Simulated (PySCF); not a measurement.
Isomers of C8H14O, one GFN2-xTB conformer each. Single-point energies are computed at PBE0/pcSseg-1 (PySCF, gas phase, no added dispersion term), electronic only.

```tsv
SMILES	GFN2-xTB relative energy (kJ/mol)
C[C@@H]1C[C@@H](CO)[C@@H]2C[C@@H]21	93.8
CC[C@H]1CCCCC1=O	25.0
O[C@H]1CC12CCCCC2	71.8
CC[C@@H]1CC=C(CO)C1	100.9
OC[C@@H]1C[C@H]2CC[C@@H]1C2	13.5
C=COC(=C)C(C)(C)C	184.9
C=C(C(C)=O)C(C)(C)C	144.0
O[C@@H]1CCCC2(CC2)C1	65.5
CC1(C)C[C@@H]2CC[C@H]1O2	0.0
```

Conformers: `[CH3:1][C@@H:2]1[CH2:3][C@@H:4]([CH2:5][OH:6])[C@@H:7]2[CH2:8][C@H:9]12` with C3–C4–C5–O6 -177°, C4–C5–O6–H 180°, C1–C2–C3–C4 -150°, C2–C3–C4–C5 -92°, C3–C4–C7–C8 49°, C4–C7–C8–C9 -97°; `[CH3:1][CH2:2][C@H:3]1[CH2:4][CH2:5][CH2:6][CH2:7][C:8]1=[O:9]` with C1–C2–C3–C4 165°, C2–C3–C4–C5 -178°, C3–C4–C5–C6 -59°, C4–C5–C6–C7 57°, C5–C6–C7–C8 -56°; `[OH:1][C@H:2]1[CH2:3][C:4]12[CH2:5][CH2:6][CH2:7][CH2:8][CH2:9]2` with H–O1–C2–C3 -139°, O1–C2–C3–C4 111°, C2–C3–C4–C5 -109°, C3–C4–C5–C6 -87°, C4–C5–C6–C7 -57°; `[CH3:1][CH2:2][C@@H:3]1[CH2:4][CH:5]=[C:6]([CH2:7][OH:8])[CH2:9]1` with C1–C2–C3–C4 -176°, C5–C6–C7–O8 7°, C6–C7–O8–H 53°, C2–C3–C4–C5 -143°, C3–C4–C5–C6 13°, C5–C6–C9–C3 -12°, C2–C3–C9–C6 143°; `[OH:1][CH2:2][C@@H:3]1[CH2:4][C@H:5]2[CH2:6][CH2:7][C@@H:8]1[CH2:9]2` with H–O1–C2–C3 -61°, O1–C2–C3–C4 59°; `[CH2:1]=[CH:2][O:3][C:4](=[CH2:5])[C:6]([CH3:7])([CH3:8])[CH3:9]` with C1–C2–O3–C4 164°, C2–O3–C4–C5 -26°; `[CH2:1]=[C:2]([C:3]([CH3:4])=[O:5])[C:6]([CH3:7])([CH3:8])[CH3:9]` with C1–C2–C3–C4 61°; `[OH:1][C@@H:2]1[CH2:3][CH2:4][CH2:5][C:6]2([CH2:7][CH2:8]2)[CH2:9]1` with H–O1–C2–C3 61°, O1–C2–C3–C4 178°, C2–C3–C4–C5 58°, C3–C4–C5–C6 -57°, C4–C5–C6–C7 -158°.

Question: What does PBE0/pcSseg-1 give for the same structures?

Answer: 
```tsv
SMILES	PBE0/pcSseg-1 E (Eh)	PBE0/pcSseg-1 (kJ/mol)	GFN2-xTB (kJ/mol)	point group
CC[C@H]1CCCCC1=O	-388.01122	0.0	25.0	C1
CC1(C)C[C@@H]2CC[C@H]1O2	-387.99414	44.8	0.0	C1
OC[C@@H]1C[C@H]2CC[C@@H]1C2	-387.99214	50.1	13.5	C1
O[C@@H]1CCCC2(CC2)C1	-387.98025	81.3	65.5	C1
O[C@H]1CC12CCCCC2	-387.97678	90.4	71.8	C1
CC[C@@H]1CC=C(CO)C1	-387.97586	92.8	100.9	C1
C=C(C(C)=O)C(C)(C)C	-387.97243	101.8	144.0	C1
C[C@@H]1C[C@@H](CO)[C@@H]2C[C@@H]21	-387.96891	111.1	93.8	C1
C=COC(=C)C(C)(C)C	-387.94327	178.4	184.9	C1
```

GFN2-xTB puts CC1(C)C[C@@H]2CC[C@H]1O2 lowest instead; measured from each level's own lowest isomer, the values differ by up to 44.8 kJ/mol (CC1(C)C[C@@H]2CC[C@H]1O2: 0.0 against 44.8). As drawn, the lowest has a C=O bond, which the highest lacks; the highest has a C=C bond outside aromatic rings and a quaternary carbon, which the lowest lacks. Neighbours about 10 kJ/mol apart or less (CC1(C)C[C@@H]2CC[C@H]1O2 and OC[C@@H]1C[C@H]2CC[C@@H]1C2; O[C@@H]1CCCC2(CC2)C1 and O[C@H]1CC12CCCCC2; O[C@H]1CC12CCCCC2 and CC[C@@H]1CC=C(CO)C1; CC[C@@H]1CC=C(CO)C1 and C=C(C(C)=O)C(C)(C)C; others) can change places with a better method, another conformer or zero-point energy.

Question: Which frontier levels, dipoles and rotational constants go with these structures?

Answer: 
```
                             SMILES  HOMO (eV, PBE0/pcSseg-1)  LUMO (eV)  dipole (D)       A, B, C (MHz)
                   CC[C@H]1CCCCC1=O                     -6.96      -0.39        3.00   2705, 1255, 965.9
           CC1(C)C[C@@H]2CC[C@H]1O2                     -7.37       1.33        1.55    2659, 1627, 1468
        OC[C@@H]1C[C@H]2CC[C@@H]1C2                     -7.49       1.06        1.56    3200, 1293, 1239
               O[C@@H]1CCCC2(CC2)C1                     -7.26       1.40        1.67    2602, 1327, 1017
                  O[C@H]1CC12CCCCC2                     -7.09       1.36        1.64    3157, 1185, 1017
                CC[C@@H]1CC=C(CO)C1                     -6.80       0.63        1.80  4000, 805.7, 696.9
                C=C(C(C)=O)C(C)(C)C                     -7.15      -0.82        2.62    2312, 1284, 1139
C[C@@H]1C[C@@H](CO)[C@@H]2C[C@@H]21                     -7.58       1.41        1.69   3112, 1131, 954.9
                  C=COC(=C)C(C)(C)C                     -6.51       0.25        0.78   2868, 1023, 912.2
```

Run times: 9 timed runs behind this (PBE0/pcSseg-1 NMR shielding; inputs of 23 atoms) took 42 s to 2.3 min of wall time each (median 48 s), on one thread of various Arm Neoverse and Intel Xeon processors (where recorded). Some hosts were shared with other jobs, which can slow a run.
